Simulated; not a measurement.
Results of a calculation; reference values are marked as such.
No XLVII, 56 electrons, occupied as [Kr] 4d10 4f10. Code: a radial shooting solver on a logarithmic mesh with Libxc functionals. Model: non-relativistic Kohn-Sham, PBE, spin-polarised, spherical densities, point nucleus; open shells are filled with parallel spins first (spin-orbit coupling, left out, can overturn this in heavy ions); relativity is left out, which matters for an element this heavy.

Normalised radial functions P(r) = r R(r), r in bohr:

r	4f down
0.0006368	0.0000
0.0008225	0.0000
0.001071	0.0000
0.001384	0.0000
0.001787	0.0000
0.002309	0.0000
0.003006	0.0000
0.003883	0.0000
0.005016	0.0000
0.006479	0.0001
0.00837	0.0003
0.0109	0.0009
0.01408	0.0022
0.01819	0.0056
0.02349	0.0137
0.03059	0.0334
0.03951	0.0757
0.05104	0.1626
0.06593	0.3264
0.08517	0.6038
0.1109	1.0253
0.1433	1.5133
0.1851	1.9277
0.239	2.0593
0.3113	1.7631
0.4021	1.1611
0.5194	0.5477
0.6709	0.1676
0.8667	0.0289
1.128	0.0021
1.458	0.0001

4f down: eigenvalue -2394.1 eV, 0 radial nodes, <r> = 0.270 bohr, 90 % of the charge inside 0.405 bohr.

The run behind this took 0.16 s on one thread (processor not recorded).
